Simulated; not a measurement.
Pulling on the O5–H6 bond in BFH4O (SMILES BF.O) (multiplicity 1 held, fragments rigid). Energies count from the point at 0.968 Å.
Geometry at that point (charge 0, multiplicity 1):
```xyz
7

B     -0.697     0.242     0.153
H     -0.933     0.391     1.321
H     -1.550    -0.179    -0.580
F      0.157     1.168    -0.401
O      0.346    -1.196     0.246
H      1.124    -0.971     0.776
H      0.663    -1.398    -0.646
```

Restricted levels (R-, RO-) in cc, def2 and unpolarised 6-31G sets keep to the state of the molecule at rest. Active spaces are followed from a long bond inwards. Curves can end on different states.

Correlated levels freeze the cores.

Codes used: unnamed code (Gaussian basis) for Hartree–Fock, density functionals and correlated methods. Values without a source in brackets are computed.

Energies in kcal/mol.

| R (Å) | R-B3LYP/cc-pVTZ | R-SCS-MP2/cc-pVTZ | R-CCSD/cc-pVTZ | FIC-NEVPT4(SD) on CASSCF(4,3)/cc-pVTZ | FIC-MRCISD+Q on CASSCF(4,3)/cc-pVTZ |
|---|---|---|---|---|---|
| 0.774 | 34.5 | 34.5 | 33.9 | 34.4 | 34.0 |
| 0.871 | 6.6 | 6.5 | 6.2 | 6.6 | 6.2 |
| 0.968 | 0.0 | 0.0 | 0.0 | 0.0 | 0.0 |
| 1.065 | [?] | 4.8 | 5.1 | 4.8 | 5.0 |
| 1.161 | [?] | 15.2 | 15.7 | 15.2 | 15.5 |
| 1.307 | 33.8 | 35.0 | 35.8 | 35.0 | 35.4 |
| 1.452 | 53.6 | 55.3 | 56.4 | 55.2 | 55.5 |
| 1.694 | 82.8 | 85.3 | 86.3 | 84.0 | 84.2 |
| 1.936 | [?] | 108.3 | 108.6 | 104.2 | 103.9 |
| 2.226 | 125.0 | 126.8 | 125.9 | 117.5 | 116.8 |
| 2.613 | 141.5 | 138.9 | 137.5 | 123.9 | 123.1 |
| 3.097 | 153.2 | 139.5 | 143.1 | 125.8 | 124.9 |

Task: Fill in the missing entries.

Result: 
- 1.936, R-B3LYP/cc-pVTZ: 105.5
- 1.065, R-B3LYP/cc-pVTZ: 4.5
- 1.161, R-B3LYP/cc-pVTZ: 14.6

Doubts at one or more of the structures used: a restricted determinant that unrestricted orbitals would lower (R-B3LYP/cc-pVTZ, R-SCS-MP2/cc-pVTZ, R-CCSD/cc-pVTZ); other coupled-cluster roots lie near (R-CCSD/cc-pVTZ); T1 above 0.05 (R-CCSD/cc-pVTZ); active orbitals that take no part (FIC-NEVPT4(SD) on CASSCF(4,3)/cc-pVTZ, FIC-MRCISD+Q on CASSCF(4,3)/cc-pVTZ).

The program is an electronic-structure code.
